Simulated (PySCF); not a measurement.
Isomers C₇H₇NO:

A. `c1c(C(C)=O)ccnc1`
B. `CC(C)(C#N)c1cc1=O`
C. SMILES C=N/C(C=O)=C/C#CC

Spectrum 1. $^{13}$C{$^{1}$H} NMR (computed): δ 201.5 (C), 157.2 (CH), 145.3 (C), 126.4 (CH), 28.9 (CH3).

Spectrum 2. $^{13}$C{$^{1}$H} NMR (computed): δ 189.7 (CH), 163.2 (CH2), 157.4 (C), 124.7 (CH), 112.5 (C), 82.1 (C), 6.6 (CH3).

Spectrum 3. $^{13}$C{$^{1}$H} NMR (computed): δ 182.4 (C), 156.6 (CH), 151.8 (C), 126.0 (C), 33.8 (C), 27.8 (CH3).

Single conformer, no solvent, rapidly exchanging positions averaged, no relativistic terms. σ from GIAO-PBE0/pcSseg-1; structure optimised with GFN2-xTB; PySCF 2.14.

δ = σ(ref) − σ, references computed at the same level: $^{13}$C against TMS. Shifts are as computed. Against solution values, carbons near 30 ppm lie about +3 ppm off and those near 130 ppm about +5 ppm. Of 1211 compounds with measured shifts, 218 miss one by over three times the rms of a fit or turn the order of signals round; such compounds aren't used in these exercises.

Q: Match each spectrum to its structure.

A: 1–A, 2–C, 3–B.

- Spectrum 1 (A): 5 $^{13}$C signals; δC 201.5 is a ketone carbonyl carbon; δC 157.2 is an aromatic CH next to a ring nitrogen.
- Spectrum 2 (C): 7 $^{13}$C signals; δC 189.7 is an aldehyde carbonyl carbon; δC 157.4 is an α carbon of a C=C–C=O unit.
- Spectrum 3 (B): 6 $^{13}$C signals; δC 126.0 is a nitrile carbon; δC 33.8 is a quaternary sp3 carbon on an unsaturated ring.

Run times: 3 timed runs behind this (PBE0/pcSseg-1 NMR shielding; inputs of 16 atoms) took 24 s to 2.1 min of wall time each, on one thread of Intel Xeon at 2.5 GHz (where recorded). Some hosts were shared, so the times are rough.
